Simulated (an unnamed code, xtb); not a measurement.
One start relaxed at several levels (xtb for GFN2-xTB, else the unnamed code in def2-TZVP; correlated levels with the program's default frozen cores; the unnamed code runs unrestricted): CH2Cl, start shape: T-shaped, trans H/H.

```xyz
4

C      0.0246    -0.3425     0.3144
H      0.3706     0.3909     1.0864
H     -0.3214    -1.0759    -0.4576
Cl    -0.0737     1.0277    -0.9433
```
Charge 0, spin multiplicity 2.

The start has about C2v symmetry, which a relaxation tends to keep; saddle points are then followed down their imaginary modes, and whether a run stops on one can hang on numerical noise. Bonds are judged by distance (1.2 times the sum of covalent radii, 1.32 for bridging hydrogen, 1.5 where pieces are held stiffly; atoms across a flat four-ring of two O, N, S or halogen bridges, and doubly bridged s-block atoms, are not joined).

The multiplicity alone is fixed; the levels may sit in different spatial states.

```
level                                                              first stationary point  lowering from it (kcal/mol)              final structure  point group  C–Cl bonds (Å)  C–H bonds (Å)  lowest mode (cm⁻¹)  rough cost (core-s, shared machine)
--------  -------------------------------------------------------------------------------  ---------------------------  ---------------------------  -----------  --------------  -------------  ------------------  -----------------------------------
GFN2-xTB                                                                          minimum                          0.0  same bonds, trigonal planar          C2v           1.676          1.070                 127                                    -
HF                                                          first-order saddle, 318i cm⁻¹                          0.1  same bonds, shallow pyramid           Cs           1.709          1.069                 434                                   10
MP2       saddle of unresolved order (runs that reach this point disagree; here 56i cm⁻¹)                          0.0  same bonds, trigonal planar          C2v           1.689          1.075                 56i                                   10
CCSD(T)                                                                           minimum                          0.0  same bonds, trigonal planar          C2v             ___            ___                 ___                                  300
```

**Question.** Estimate the withheld CCSD(T) entries.

**Answer.** 
- CCSD(T), C–Cl bonds (Å): 1.700
- CCSD(T), C–H bonds (Å): 1.079
- CCSD(T), lowest mode (cm⁻¹): 105

GFN2-xTB: This xTB method has no spin polarisation; the multiplicity only sets the occupations.
HF: At the end point <S²> = 0.77.
MP2, CCSD(T): At the end point <S²> of the reference = 0.77.
